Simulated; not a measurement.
Species: Th25+. Configuration: [Kr] 4d10 4f14 5s2 5p3.

All-electron calculation, scalar-relativistic Kohn-Sham, exchange-only LDA, spin-polarised, spherical densities, point nucleus; open shells are filled with parallel spins first (spin-orbit coupling, left out, can overturn this in heavy ions). Program: a radial shooting solver on a logarithmic mesh with Libxc functionals.

Energy parts (eV):
total: -712257.97
kinetic: 832231.47
electron-nucleus: -1757311.15
Hartree: 223928.47
exchange: -11106.76

Orbitals (lengths in bohr, moments of r in powers of bohr; r(90%) holds 90 % of the orbital's charge):
orbital,occ.,eigenvalue (eV),r(90%)
1s up,1,-110619.8,0.0260
1s down,1,-110618.8,0.0260
2s up,1,-21027.27,0.0924
2s down,1,-21026.69,0.0924
2p up,3,-17698.76,0.0897
2p down,3,-17697.97,0.0897
3s up,1,-5727.501,0.224
3s down,1,-5726.852,0.224
3p up,3,-4798.206,0.234
3p down,3,-4797.502,0.234
3d up,5,-3967.917,0.220
3d down,5,-3967.242,0.220
4s up,1,-1883.647,0.472
4s down,1,-1882.520,0.472
4p up,3,-1577.691,0.511
4p down,3,-1576.410,0.510
4d up,5,-1262.055,0.540
4d down,5,-1260.576,0.539
4f up,7,-924.7006,0.555
4f down,7,-923.0994,0.552
5s up,1,-836.5840,0.909
5s down,1,-829.6642,0.908
5p up,3,-729.7329,0.990
5p down,0,-722.2131,0.990
5d up,0,-610.6538,1.09
5d down,0,-603.0010,1.09
6s up,0,-476.2960,1.51
6s down,0,-471.3924,1.52

The highest occupied level is 5p up at -729.73 eV. The density falls to 0.001 e/bohr^3 at r = 1.53 bohr. Spin moment in Bohr magnetons: 3. Summed over all electrons, <r^2> = 7.844 bohr^2, which gives a Langevin (diamagnetic) susceptibility term of -6.21 x 10^-6 cm^3/mol.

Time and hardware: the run behind this took 0.3 s on one thread (processor not recorded).
